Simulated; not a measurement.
The numbers below are computed, except where a source is named.
Species: the caesium ion Cs3+. Configuration: [Kr] 4d10 5s2 5p2 5d2 (not the ground configuration). Level of theory: non-relativistic Kohn-Sham, LDA (Slater exchange, Perdew-Wang correlation), spin-polarised, spherical densities, point nucleus; open shells are filled with parallel spins first (spin-orbit coupling, left out, can overturn this in heavy ions); relativity is left out, which matters for an element this heavy (a radial shooting solver on a logarithmic mesh with Libxc functionals).

X-ray form factor f0, the Fourier transform of the density (f0(0) = 52):

| sin(theta)/lambda (1/angstrom) | f0 (electrons) |
|---|---|
| 0.05 | 51.230 |
| 0.1 | 49.167 |
| 0.15 | 46.373 |
| 0.2 | 43.385 |
| 0.25 | 40.519 |
| 0.3 | 37.881 |
| 0.4 | 33.241 |
| 0.5 | 29.248 |
| 0.6 | 25.832 |
| 0.8 | 20.788 |
| 1 | 17.647 |
| 1.25 | 14.927 |
| 1.5 | 12.557 |
| 2 | 8.589 |

Cost: the run behind this needed 0.18 s of wall time on one thread of Arm Neoverse V2. The host was shared with other jobs, which can slow a run.
